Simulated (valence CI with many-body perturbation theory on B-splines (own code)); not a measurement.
# Lr90+: electric-dipole lines

Calculated by valence CI with perturbative core correlation (CI+MBPT): three valence electrons over a frozen Dirac-Fock core [Ne], radial functions for each j: 11 s, 11 p, 10 d, 8 f, 5 g, 2 h, with the one-electron correlation potential Σ1 (screened to all orders), the two-electron term Σ2, the three-electron term Σ3, Breit, model QED; selected single and double excitations, second order for the rest, scaled by the run's own slope (own B-spline code, finite nucleus).

The last digits are not significant, and no measured levels were compared; by estimate large intervals hold to a few tenths of a per cent, small ones and those within an open d or f shell to about a per cent.

Lines 51 to 100 of 547 in falling wavelength, among levels below 613.94 Ry, chosen from the strongest by gf and those to the six lowest levels. Wavelengths and rates use the calculated energies. Electric multipoles are in the length gauge, E1 and E2 with the static RPA response of the core. Weak lines are less certain than strong ones. Lines between different terms over intervals too small for the method are left out, as are lines whose strength nearly cancels. The highest levels of a list are the least certain.

Levels are named by their leading jj configuration (3d3/2^4 stands for four electrons in 3d with j = 3/2), which in mixed levels can hold well under half, so a name can repeat and another be missing. Letters in brackets count levels of one name in rising energy.

```
λ vac (Å)                          Upper                          Lower   A (s⁻¹)  S (a.u.)
    18.06             (3s 3d5/2^2) J=3/2     (3s 3p3/2 3d5/2) J=3/2 [b]  8.56e+11  9.95e-03
    18.06  (3p1/2 3d3/2 3d5/2) J=7/2 [a]      (3p1/2 3p3/2 3d3/2) J=7/2  3.11e+11  7.24e-03
    18.04      (3d3/2 3d5/2^2) J=5/2 [a]  (3p3/2 3d3/2 3d5/2) J=3/2 [b]  1.68e+12  2.91e-02
    18.01          (3p1/2 3d5/2^2) J=7/2  (3p1/2 3p3/2 3d5/2) J=5/2 [b]  1.78e+12  4.12e-02
    18.01      (3p3/2 3d5/2^2) J=7/2 [b]      (3p3/2^2 3d5/2) J=5/2 [b]  3.36e+12  7.75e-02
    17.96      (3d3/2 3d5/2^2) J=5/2 [b]  (3p3/2 3d3/2 3d5/2) J=3/2 [c]  9.56e+11  1.64e-02
    17.95          (3p1/2 3d5/2^2) J=5/2  (3p1/2 3p3/2 3d5/2) J=3/2 [b]  5.15e+11  8.82e-03
    17.93  (3p3/2 3d3/2 3d5/2) J=7/2 [b]          (3p3/2^2 3d3/2) J=7/2  8.83e+11  2.01e-02
    17.88         (3s 3p1/2 3d5/2) J=3/2         (3s 3p1/2 3p3/2) J=1/2  1.27e+12  1.43e-02
    17.88      (3d3/2^2 3d5/2) J=5/2 [a]          (3p3/2 3d3/2^2) J=5/2  5.53e+11  9.36e-03
    17.86      (3d3/2 3d5/2^2) J=5/2 [a]  (3p3/2 3d3/2 3d5/2) J=5/2 [c]  4.43e+11  7.47e-03
    17.84     (3s 3p1/2 3d5/2) J=5/2 [a]         (3s 3p1/2 3p3/2) J=5/2  4.95e+10  8.31e-04
    17.83  (3p3/2 3d3/2 3d5/2) J=5/2 [a]      (3p3/2^2 3d3/2) J=3/2 [a]  3.89e+11  6.53e-03
    17.82  (3p3/2 3d3/2 3d5/2) J=3/2 [a]      (3p3/2^2 3d3/2) J=3/2 [a]  5.91e+11  6.60e-03
    17.80  (3p3/2 3d3/2 3d5/2) J=5/2 [b]      (3p3/2^2 3d3/2) J=3/2 [a]  6.33e+11  1.06e-02
    17.78         (3s 3d3/2 3d5/2) J=1/2     (3s 3p3/2 3d3/2) J=1/2 [b]  1.45e+12  8.07e-03
    17.77  (3p1/2 3p3/2 3d5/2) J=3/2 [a]          (3p1/2 3p3/2^2) J=3/2  7.12e+11  7.89e-03
    17.75      (3d3/2 3d5/2^2) J=7/2 [a]  (3p3/2 3d3/2 3d5/2) J=5/2 [a]  4.70e+11  1.04e-02
    17.73  (3p3/2 3d3/2 3d5/2) J=3/2 [c]      (3p3/2^2 3d3/2) J=3/2 [b]  1.20e+12  1.32e-02
    17.72      (3p3/2 3d5/2^2) J=5/2 [b]          (3p3/2^2 3d5/2) J=3/2  1.06e+12  1.75e-02
    17.67             (3s 3d5/2^2) J=9/2     (3s 3p3/2 3d5/2) J=7/2 [a]  1.89e+12  5.14e-02
    17.66     (3s 3d3/2 3d5/2) J=5/2 [b]     (3s 3p3/2 3d3/2) J=3/2 [b]  8.88e+11  1.45e-02
    17.66      (3d3/2 3d5/2^2) J=7/2 [b]  (3p3/2 3d3/2 3d5/2) J=9/2 [b]  3.87e+11  8.41e-03
    17.66      (3p3/2 3d5/2^2) J=5/2 [a]          (3p3/2^2 3d5/2) J=7/2  6.97e+11  1.14e-02
    17.62      (3d3/2^2 3d5/2) J=5/2 [a]      (3p3/2 3d3/2^2) J=3/2 [a]  9.50e+11  1.54e-02
    17.60          (3d3/2^2 3d5/2) J=9/2          (3p3/2 3d3/2^2) J=7/2  1.64e+12  4.42e-02
    17.60  (3p1/2 3d3/2 3d5/2) J=5/2 [a]  (3p1/2 3p3/2 3d3/2) J=3/2 [a]  8.45e+11  1.37e-02
    17.60      (3p3/2 3d5/2^2) J=7/2 [a]          (3p3/2^2 3d5/2) J=9/2  4.04e+11  8.70e-03
    17.60             (3s 3d5/2^2) J=3/2         (3s 3p3/2 3d5/2) J=1/2  8.65e+11  9.30e-03
    17.59      (3p3/2 3d5/2^2) J=7/2 [a]          (3p3/2^2 3d5/2) J=7/2  5.02e+11  1.08e-02
    17.58      (3p1/2 3p3/2 3d5/2) J=1/2          (3p1/2 3p3/2^2) J=1/2  1.36e+12  7.31e-03
    17.58         (3s 3p3/2 3d5/2) J=1/2             (3s 3p3/2^2) J=1/2  1.85e+12  9.89e-03
    17.56             (3s 3d5/2^2) J=7/2     (3s 3p3/2 3d5/2) J=7/2 [b]  9.03e+11  1.93e-02
    17.55  (3p3/2 3d3/2 3d5/2) J=5/2 [d]      (3p3/2^2 3d3/2) J=3/2 [b]  1.73e+12  2.77e-02
    17.52      (3d3/2 3d5/2^2) J=7/2 [b]  (3p3/2 3d3/2 3d5/2) J=5/2 [c]  4.51e+11  9.57e-03
    17.52      (3p1/2 3d3/2 3d5/2) J=9/2      (3p1/2 3p3/2 3d3/2) J=7/2  1.44e+12  3.81e-02
    17.51          (3d3/2^2 3d5/2) J=7/2          (3p3/2 3d3/2^2) J=5/2  1.29e+12  2.73e-02
    17.51          (3d3/2^2 3d5/2) J=7/2          (3p3/2 3d3/2^2) J=7/2  3.99e+11  8.45e-03
    17.49          (3p3/2 3d5/2^2) J=9/2          (3p3/2^2 3d5/2) J=9/2  1.76e+12  4.65e-02
    17.49          (3p1/2 3d5/2^2) J=9/2  (3p1/2 3p3/2 3d5/2) J=7/2 [b]  1.00e+12  2.64e-02
    17.47          (3p3/2 3d5/2^2) J=9/2          (3p3/2^2 3d5/2) J=7/2  1.07e+12  2.81e-02
    17.46     (3s 3p3/2 3d5/2) J=5/2 [a]             (3s 3p3/2^2) J=5/2  1.29e+12  2.03e-02
    17.45  (3p3/2 3d3/2 3d5/2) J=7/2 [c]          (3p3/2^2 3d3/2) J=5/2  2.49e+12  5.21e-02
    17.45          (3d3/2^2 3d5/2) J=1/2          (3p3/2 3d3/2^2) J=1/2  1.36e+12  7.11e-03
    17.45      (3d3/2^2 3d5/2) J=5/2 [b]      (3p3/2 3d3/2^2) J=3/2 [b]  1.63e+12  2.56e-02
    17.44          (3p3/2^2 3d5/2) J=3/2                (3p3/2^3) J=3/2  2.34e+12  2.45e-02
    17.43      (3d3/2 3d5/2^2) J=5/2 [b]  (3p3/2 3d3/2 3d5/2) J=5/2 [c]  5.98e+11  9.38e-03
    17.41     (3s 3d3/2 3d5/2) J=7/2 [a]     (3s 3p3/2 3d3/2) J=5/2 [b]  1.90e+12  3.97e-02
    17.41  (3p3/2 3d3/2 3d5/2) J=5/2 [c]          (3p3/2^2 3d3/2) J=5/2  1.25e+12  1.96e-02
    17.41      (3p3/2 3d5/2^2) J=5/2 [b]      (3p3/2^2 3d5/2) J=5/2 [a]  1.66e+12  2.60e-02
```

The calculation behind this took 69 s (wall time) on one thread of Arm Neoverse V1. The host was shared with other jobs, which can slow a run.
